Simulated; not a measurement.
Values are calculated unless marked as measured or tabulated.
All-electron atom: No in [Rn] 5f13.5 7s2 7p0.5 (fractional occupations, a model configuration). Code: a radial shooting solver on a logarithmic mesh with Libxc functionals. Model: non-relativistic Kohn-Sham, BLYP, spin-polarised, spherical densities, point nucleus; open shells are filled with parallel spins first (spin-orbit coupling, left out, can overturn this in heavy ions); relativity is left out, which matters for an element this heavy.

X-ray form factor f0, the Fourier transform of the density (f0(0) = 102):

| sin(theta)/lambda (1/angstrom) | f0 (electrons) |
|---|---|
| 0.05 | 100.181 |
| 0.1 | 96.280 |
| 0.15 | 91.858 |
| 0.2 | 87.167 |
| 0.25 | 82.302 |
| 0.3 | 77.480 |
| 0.4 | 68.658 |
| 0.5 | 61.261 |
| 0.6 | 55.107 |
| 0.8 | 45.594 |
| 1 | 38.841 |
| 1.25 | 32.720 |
| 1.5 | 27.754 |
| 2 | 19.779 |

Time and hardware: the run behind this took 0.37 s on one thread (processor not recorded).
